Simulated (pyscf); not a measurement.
# `[F][HfH]([Cl])[Cl]`, singlet

Gas-phase minimum from PySCF at ωB97X-D3(BJ)/def2-SVP, one conformer. 

SMILES: [F][HfH]([Cl])[Cl]
```xyz
5

F      0.9054     2.1840    -0.6806
Hf     0.3047     0.4116    -0.3970
Cl     0.7364    -0.3314     1.7708
Cl    -1.8872     0.0854    -1.1232
H      1.3468    -0.6099    -1.4910
```

Bonded distances (Å): F1–Hf2 1.893, Hf2–Cl3 2.332, Hf2–Cl4 2.332, Hf2–H5 1.824. Angles (°): F1–Hf2–Cl3 112.3, F1–Hf2–Cl4 112.5, F1–Hf2–H5 104.7, Cl3–Hf2–Cl4 114.8, Cl3–Hf2–H5 105.9, Cl4–Hf2–H5 105.8.

Properties at ωB97X-D3(BJ)/def2-SVP:

```yaml
harmonic_wavenumbers_unscaled: 90, 110, 135, 392, 394, 532, 541, 697, 1849 cm⁻¹
zero_point_energy: 6.8 kcal/mol
rotational_symmetry_number: 1
Entropy of this conformer at 298 K and 1 atm, rigid rotor and harmonic oscillator, modes under 100 cm⁻¹ raised to 100: 351.6 J/(mol K)
dipole_moment: 0.09 D
```

Single-point totals, which compare only within one level (frozen core for MP2 and CC):

```tsv
level	total energy (hartree)
ωB97X-D3(BJ)/def2-TZVP	-1069.23194
PBE/def2-TZVP	-1068.72299
r²SCAN/def2-TZVP	-1069.09961
B3LYP-D3(BJ)/def2-TZVP	-1069.23292
PBE0-D3(BJ)/def2-TZVP	-1068.76515
M06-2X/def2-TZVP	-1069.01308
ωB97M-D3(BJ)/def2-TZVP	-1069.25504
HF/def2-TZVPP	-1066.82719
MP2/def2-TZVPP	-1067.76905
CCSD/def2-TZVPP	-1067.79931
CCSD(T)/def2-TZVPP	-1067.83821
```

The CCSD(T) − MP2 part came from the unnamed code, without density fitting, on the same reference. The frozen core leaves the outer d or s,p core shells of the metals and heavy elements correlated in the MP2 and CC values, and def2-TZVPP describes them poorly, so these totals are far from the basis limit. Elements past Kr carry the def2 core potentials, without spin-orbit coupling.
